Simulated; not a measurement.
Mc, 115 electrons, occupied as [Rn] 5f14 6d9.5 7s2 7p3 6f0.5 (fractional occupations, a model configuration). All-electron calculation, scalar-relativistic Kohn-Sham, LDA (Slater exchange, Perdew-Wang correlation), spin-unpolarised, spherical densities, finite nucleus; Fermi nuclear charge, rms radius 6.1 fm (estimated from 0.836 A^(1/3) + 0.57 fm). Program: a radial shooting solver on a logarithmic mesh with Libxc functionals.

Normalised radial functions P(r) = r R(r), r in bohr:

```
   r/bohr * 6f (the largest magnitude, 0.244, reaches the edge; | marks zero)
 0.001675 *
 0.002458 *
 0.003609 *
 0.005299 *
  0.00778 *
  0.01151 *
   0.0169 *
  0.02482 *
  0.03644 *
  0.05349 *
  0.07853 *
   0.1153 *
   0.1693 *
   0.2485 *
   0.3649 *
   0.5357 *
   0.7865 *
    1.155 *
    1.695 *
    2.489 *
    3.654 |*
    5.407 | *
    7.939 |    *
    11.66 |            *
    17.11 |                                *
    25.12 |                                                      *
    36.88 |                              *
    54.15 |  *
     79.5 *
```

6f: eigenvalue -0.287 eV, 2 radial nodes at r = 0.280, 0.842 bohr, <r> = 27.0 bohr, 90 % of the charge inside 35.9 bohr.

Run time: the run behind this took 0.28 s (wall time) on one thread (processor not recorded).
